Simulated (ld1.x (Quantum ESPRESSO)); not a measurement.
## LDA (PZ) PAW dataset for plutonium (Pu), scalar-relativistic all-electron reference.

| Item | Value |
| --- | --- |
| Element | Pu |
| Generator | ld1.x (Quantum ESPRESSO) 7.5 |
| Type | PAW |
| Functional | LDA (PZ) |
| Relativity | scalar-relativistic |
| Frozen core | [Xe] 4f14 5d10 |
| Valence charge | 16 |
| Reference configuration | 5f5 6s2 6p6 6d1 7s2 7p0 |
| Partial waves | 6s (bound): rcut 2.05, rcutus 2.15 bohr; 7s (bound): rcut 2.05, rcutus 2.15 bohr; 6p (bound): rcut 2.30, rcutus 2.50 bohr; 7p (bound, empty): rcut 2.30, rcutus 2.50 bohr; 6d (bound): rcut 3.10, rcutus 4.25 bohr; 6d channel at 3.55 Ry: rcut 3.10, rcutus 4.25 bohr; 5f (bound): rc 0.45 bohr; 5f channel at 0.2 Ry: rc 0.45 bohr |
| Local potential | all-electron potential smoothed inside 0.70 bohr (lloc = -1) |
| Core correction | Bessel-smoothed model core inside 0.30 bohr |
| Augmentation charge | PSQ, radius 0.50 bohr |

All-electron outer shells of the reference configuration (LDA (PZ), scalar-relativistic, ld1.x):

```tsv
shell	level (eV)	outermost node (bohr)	outermost maximum (bohr)
5p	-227.37	0.39	0.67
5d	-110.21	0.41	0.76
6s	-52.23	0.75	1.28
6p	-24.82	0.85	1.54
5f	-5.28	0.42	0.98
7s	-4.56	1.67	3.34
6d	-2.35	1.02	2.33
7p	-1.20	2.13	4.86
```

Problem. Does the generator finish with these settings?

Solution. No. ld1.x (Quantum ESPRESSO) 7.5 stopped with "invmat: error in DGETRF": a PAW channel has rcut = rcutus, so it is not pseudised and its block of the matrix B = ⟨φ|χ⟩ is zero.

The run behind this lasted 0.17 s of wall time on one thread (processor not recorded).
